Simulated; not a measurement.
Polarisabilities and homonuclear dispersion coefficients (atomic units). Method: scalar-relativistic Kohn-Sham, LDA (Slater exchange, VWN5 correlation), spin-unpolarised, spherical densities, finite nucleus; Fermi nuclear charge, rms radius of each element as measured or else 0.836 A^(1/3) + 0.57 fm; computed with a radial shooting solver on a logarithmic mesh with Libxc functionals. Response by self-consistent Sternheimer equations with the Hartree and adiabatic LDA kernel, the relativistic mass of each level held fixed and spin-orbit coupling left out. For heavy and open-shell atoms this level of theory can miss by tens of per cent. "Uncoupled" leaves out the induced potential. Quadrupole and octupole values are given only where no p, d or f shell is open.

| species | configuration | alpha1 (bohr^3) | alpha1, uncoupled | alpha2 (bohr^5) | alpha3 (bohr^7) | C6 | C8 | recommended alpha1 |
|---|---|---|---|---|---|---|---|---|
| Ca3+ | [Ne] 3s2 3p5 | 2.538 | 4.086 | - | - | 6.832 | - | - |
| Bk3+ | [Rn] 5f8 | 8.163 | 17.99 | - | - | 58.23 | - | - |
| B3+ | [He] | 0.02092 | 0.02183 | 0.003892 | 0.001825 | 0.002835 | 0.002955 | - |
| Es | [Rn] 5f11 7s2 | 113.3 | 204.9 | - | - | 1591 | - | 118 +/- 20 |
| Se | [Ar] 3d10 4s2 4p4 | 28.04 | 41.67 | - | - | 235.0 | - | 28.9 +/- 1 |
| Al | [Ne] 3s2 3p1 | 69.42 | 100.5 | - | - | 613.1 | - | 57.8 +/- 1 |

Recommended values: Schwerdtfeger and Nagle, table of static dipole polarisabilities (2023 update), measured or computed.

Beside tabulated values, note that spin-unpolarised runs miss the spin-polarisation part of the exchange energy of open shells.

Timing: 6 timed runs behind this took 0.07 to 3.8 s of wall time each (median 0.97 s), on one thread (processor not recorded).
